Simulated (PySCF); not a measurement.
# Computed data sheet: `[SiH3][C@H]1C[C@H](Cl)C1`

Compound: C4H9ClSi.
Geometry (GFN2-xTB, Å), atoms numbered from 1 in this order:
```xyz
15
C4H9ClSi angstrom
Si    -2.0033   -0.2010    0.1527
C     -0.3360    0.6884   -0.0506
C      0.7229    0.3160    1.0075
C      1.4002   -0.5713   -0.0357
Cl     3.1678   -0.4185   -0.1688
C      0.5806    0.0944   -1.1398
H     -1.7675   -1.6393    0.2910
H     -2.8143    0.0575   -1.0369
H     -2.6579    0.3127    1.3559
H     -0.4835    1.7649   -0.1521
H      1.3474    1.1588    1.2991
H      0.3763   -0.1931    1.9052
H      1.1883   -1.6332    0.0873
H      0.1252   -0.5811   -1.8620
H      1.1494    0.8528   -1.6748
```

Some functional groups and rings: C–Cl bond, Si–H bond, C–Si bond and cyclobutane ring.

**GFN2-xTB geometry**

```yaml
Point_group_of_the_GFN2-xTB_geometry: Cs
Rotational_constants_A_B_C_of_the_GFN2-xTB_geometry: 7.459, 1.015, 0.980 GHz
```

PBE0/def2-SVPD ground state and vertical TDDFT (core frozen in the response) (PySCF):

```yaml
Dipole_moment: 1.82 D
HOMO_energy: -8.10 eV
LUMO_energy: 0.21 eV
HOMO–LUMO_gap: 8.31 eV
Lowest_singlet_excitation: 7.05 eV (176 nm, f = 0.005)
Lowest_triplet_excitation_Tamm–Dancoff: 6.52 eV
Static_isotropic_polarisability: 86.6 au
Electronic_spatial_extent_⟨r²⟩_about_the_centre_of_nuclear_charge: 1177 bohr²
```

PBE0/pcSseg-1 ground state and GIAO shieldings, non-relativistic (PySCF):

```yaml
Lowest_Hirshfeld_atomic_charge: -0.11 e on C2
Highest_Hirshfeld_atomic_charge: +0.31 e on Si1
13C_chemical_shifts_computed_TMS_as_zero_by_class: 55.8 (C4), 38.5 (C3/C6), 8.0 (C2) ppm
1H_chemical_shifts_computed_TMS_as_zero_by_class: 4.40 (H13), 3.84 (H7/H8/H9), 2.63 (H11/H15), 2.37 (H12/H14), 1.86 (H10) ppm
Isotropic_shieldings_of_nuclei_other_than_C_and_H_by_class: 413 (Si1), 753 (Cl5) ppm
Mayer_bond_orders_between_heavy_atoms: Si1–C2 0.88, C2–C3 1.01, C3–C4 0.97, C4–Cl5 1.00, C4–C6 0.97, C6–C2 1.01
```

Monoisotopic mass from the formula: 120.0162 u.

The vertical singlet–triplet gap S1 − T1 is 0.53 eV (TDDFT singlet less Tamm–Dancoff triplet; S1: HOMO→LUMO, weight 0.59, beside HOMO→LUMO+1, weight 0.33; T1: HOMO→LUMO+1, weight 0.42, beside HOMO→LUMO, weight 0.36). The rotational constants make it an asymmetric top with κ = (2B − A − C)/(A − C) = -0.99, nearer the prolate limit (−1). The polarisability is 12.83 Å³ as a volume (1 au = 0.148185 Å³), or 1.35 au for each of the 64 electrons. S1 lies 1.26 eV below the HOMO–LUMO gap; its leading configuration is HOMO→LUMO, weight 0.59, beside HOMO→LUMO+1, weight 0.33. The largest Löwdin shares of the HOMO are 0.49 on Cl5, 0.13 on C2, 0.09 on C4 and 0.07 on Si1. With B = h/(8π²I), that is 505.379 GHz u Å² over I, the principal moments of inertia are 67.8, 497.8 and 515.6 u Å² (most abundant isotopes).

The structure is a single GFN2-xTB conformer in the gas phase; no vibrational or solvent corrections.

Wall-clock times with 15 atoms in the input: PBE0/pcSseg-1 NMR shielding, 24 s; TDDFT PBE0/def2-SVPD, 32 s. They ran on one thread of Arm Neoverse V1. This isn't a like-for-like benchmark. The hosts were shared with other jobs.
